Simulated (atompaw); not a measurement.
Scattering properties, PAW (atompaw) potential for Ge

Ge (Z = 32), PAW, made with atompaw 4.2.0.5 (PBE, scalar-relativistic). Core [Ar], reference 3d10 4s2 4p0.5 (charge +1.5). Waves: 4s (bound): rc 1.70 bohr; 4s channel at -1.35 Ry: rc 1.70 bohr; 4p (bound): rc 1.70 bohr; 4p channel at 2.1 Ry: rc 1.70 bohr; 3d (bound): rc 0.95 bohr; 3d channel at -0.45 Ry: rc 0.95 bohr. Local part: troulliermartins scheme with l = 3 at -0.5 Ry, radius 1.55 bohr. Core correction: smooth core density matched at 1.15 bohr. Augmentation charge: sinc compensation charge, radius 1.35 bohr; PAW radius 1.70 bohr; waves and projectors: custom rrkj gramschmidtortho.

The phase is arctan(r·u′/u) with u = r·R(r), unwrapped; energies in Ry, scanned from -5 to 5 Ry. A pole is an energy at which the radial function vanishes at the test radius. The pseudo phase is shifted by a multiple of π to meet the all-electron one at the reference energy, and phase errors are pseudo minus all-electron; the curves can meet again beyond the range given. Levels narrower than the energy grid can be missing from the lists of poles. n/a: not evaluated, since a narrow level or a reset projector energy made the automatic matching unsafe.

| channel | radius (bohr) | reference energy (Ry) | poles, all-electron | poles, pseudo | unbroken range about the reference energy with phases within 0.05 rad | phase error 1 Ry above the reference energy (rad) |
| --- | --- | --- | --- | --- | --- | --- |
| s | 1.70 | -1.80 | 3.62 | 3.71 | n/a | n/a |
| p | 1.70 | -1.13 | none | none | the whole range | -0.001 |
| d | 1.70 | -3.20 | -2.94 | -2.94 | the whole range | +0.000 |

Phases in the s channel:

```csv
E (Ry),all-electron,pseudo
-5.00,1.164,1.163
-4.76,1.142,1.141
-4.52,1.117,1.116
-4.28,1.087,1.087
-4.04,1.053,1.053
-3.80,1.013,1.012
-3.56,0.964,0.964
-3.32,0.905,0.904
-3.08,0.831,0.831
-2.84,0.738,0.738
-2.60,0.621,0.621
-2.36,0.470,0.470
-2.12,0.282,0.282
-1.88,0.057,0.057
-1.64,-0.189,-0.189
-1.40,-0.429,-0.429
-1.16,-0.639,-0.639
-0.92,-0.812,-0.812
-0.68,-0.948,-0.948
-0.44,-1.055,-1.055
-0.20,-1.139,-1.139
0.04,-1.207,-1.207
0.28,-1.262,-1.263
0.52,-1.308,-1.310
0.76,-1.346,-1.351
1.00,-1.379,-1.396
1.24,-1.407,-4.531
1.48,-1.432,-4.566
1.72,-1.454,-4.590
1.96,-1.474,-4.611
2.20,-1.492,-4.629
2.44,-1.508,-4.645
2.68,-1.522,-4.660
2.92,-1.536,-4.674
3.16,-1.549,-4.686
3.40,-1.560,-4.698
3.64,-1.572,-4.709
3.88,-1.583,-4.720
4.12,-1.593,-4.730
4.36,-1.603,-4.740
4.60,-1.612,-4.749
4.84,-1.621,-4.758
```

The atompaw run behind this took 2.6 s on one thread (processor not recorded).
